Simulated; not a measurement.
Question: Species: At2+. Configuration: [Hg] 6p3. Method: scalar-relativistic Kohn-Sham, r2SCAN, spin-polarised, spherical densities, finite nucleus; open shells are filled with parallel spins first (spin-orbit coupling, left out, can overturn this in heavy ions); meta-GGA in the generalised Kohn-Sham scheme; Fermi nuclear charge, rms radius 5.5391 fm; computed with a radial shooting solver on a logarithmic mesh with Libxc functionals. Some entries of the table are withheld. Estimate them.

orbital  occ.  eigenvalue (Ry)  <r> (bohr)
1s up       1        -7055.228     0.01529
1s down     1        -7055.220     0.01529
2s up       1        -1282.598     0.06430
2s down     1        -1282.597     0.06430
2p up       3        -1091.192     0.05883
2p down     3        -1091.188     0.05883
3s up       1        -314.9473      0.1658
3s down     1        -314.9449      0.1658
3p up       3        -260.4219      0.1684
3p down     3        -260.4185      0.1684
3d up       5        -207.1541      0.1529
3d down     5        -207.1506      0.1529
4s up       1        -75.81565      0.3632
4s down     1        -75.80885      0.3632
4p up       3        -57.88605      0.3880
4p down     3        -57.87920      0.3880
4d up       5        -37.79535      0.4062
4d down     5        -37.78747      0.4062
4f up       7        -15.85714      0.4179
4f down     7        -15.84810      0.4178
5s up       1        -15.35821      0.7907
5s down     1        -15.33730      0.7914
5p up       3        -10.19185      0.8959
5p down     3        -10.17846      0.8960
5d up       5              (1)         (2)
5d down     5              (3)         (4)
6s up       1         -2.86085       1.909
6s down     1         -2.63986       1.864
6p up       3         -1.80234       2.335
6p down     0         -1.52930       2.308
7s up       0         -0.75200       4.325
6d up       0              (5)       3.467

Answer: 
(1) 5d up eigenvalue (Ry): -4.38819
(2) 5d up <r> (bohr): 1.123
(3) 5d down eigenvalue (Ry): -4.35902
(4) 5d down <r> (bohr): 1.111
(5) 6d up eigenvalue (Ry): -0.72452

The run behind this took 0.36 s on one thread (processor not recorded).
